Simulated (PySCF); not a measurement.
A PySCF script (with the pyscf-properties extension) for the NMR shieldings of SMILES C[CH2][Al-]1([Cl])[Cl+][AlH2-][Cl+]1, C2H7Al2Cl3, on a GFN2-xTB geometry:

```python
import basis_set_exchange as bse
import numpy as np
from pyscf import gto, dft
from pyscf.prop import nmr

atoms = """
C    -1.316509    1.181552    0.117651
C    -1.629013   -0.321993    0.206994
Al   -0.020571   -1.502713    0.303758
Cl    0.146896   -3.478761    0.714607
Cl    1.575782   -0.342676    1.392805
Al    2.436074    0.322131   -0.492824
Cl    1.126309   -1.016055   -1.594072
H    -0.905374    1.547101    1.056927
H    -0.583704    1.383812   -0.667754
H    -2.216188    1.754584   -0.103572
H    -2.221427   -0.600715   -0.676408
H    -2.311770   -0.486059    1.049350
H     2.044253    1.790296   -0.750164
H     3.874564   -0.230977   -0.579463
"""
names = dict.fromkeys(["C", "Al", "Cl", "H"], "pcSseg-1")
basis = {el: gto.basis.parse(bse.get_basis(n, elements=[el], fmt="nwchem")) for el, n in names.items()}
mol = gto.M(atom=atoms, basis=basis, charge=0, verbose=0)
mf = dft.RKS(mol, xc="PBE0")
mf.grids.level = 2
mf.grids.alignment = dft.numint.BLKSIZE   # the property module wants whole blocks of grid points
mf.conv_tol = 1e-9
mf.kernel()

calc = nmr.RKS(mf)   # GIAO
C = mf.mo_coeff
Co = C[:, mf.mo_occ > 0]
resp = mf.gen_response(singlet=True, hermi=2)
def vind(x):   # induced exchange potential for any number of trial vectors
    d = np.einsum("pi,xij,qj->xpq", C, 2 * x.reshape(-1, C.shape[1], Co.shape[1]), Co, optimize=True)
    return np.einsum("xpq,pi,qj->xij", resp(d - d.transpose(0, 2, 1)), C, Co, optimize=True).ravel()
mo1, _ = nmr.rhf.solve_mo1(calc, with_cphf=vind)
sigma = calc.kernel(mo1)
for i, s in enumerate(sigma):   # ppm
    w = np.linalg.eigvalsh((s + s.T) / 2)
    print("%2d %-2s iso %8.1f  s11 %8.1f  s22 %8.1f  s33 %8.1f" % (i, mol.atom_pure_symbol(i), w.mean(), *w))
```

Task: What are the results?

Result: 
```
 0 C  iso    175.7  s11    169.4  s22    172.6  s33    185.0
 1 C  iso    178.7  s11    172.5  s22    179.6  s33    184.1
 2 Al iso    422.3  s11    354.9  s22    357.6  s33    554.3
 3 Cl iso    931.6  s11    850.7  s22    921.1  s33   1022.9
 4 Cl iso    903.7  s11    796.1  s22    913.0  s33   1001.9
 5 Al iso    417.4  s11    361.6  s22    384.1  s33    506.6
 6 Cl iso    903.7  s11    798.3  s22    902.0  s33   1010.9
 7 H  iso     30.6  s11     26.1  s22     29.8  s33     36.1
 8 H  iso     30.5  s11     25.1  s22     31.5  s33     35.0
 9 H  iso     30.2  s11     24.6  s22     27.5  s33     38.6
10 H  iso     31.2  s11     26.6  s22     29.2  s33     37.8
11 H  iso     31.2  s11     25.8  s22     29.2  s33     38.4
12 H  iso     27.2  s11     23.6  s22     25.3  s33     32.8
13 H  iso     27.2  s11     23.8  s22     24.0  s33     33.9
```

These numbers come from an equivalent density-fitted implementation of the same equations, which agrees with the script to about 0.01 ppm for H and up to a few tenths of a ppm for heavy atoms, so last digits may differ.

Size and cost of the density-fitted run: 189 basis functions, 28 s wall time on 1 thread of an Arm Neoverse V1, shared host; peak memory 0.83 GiB.
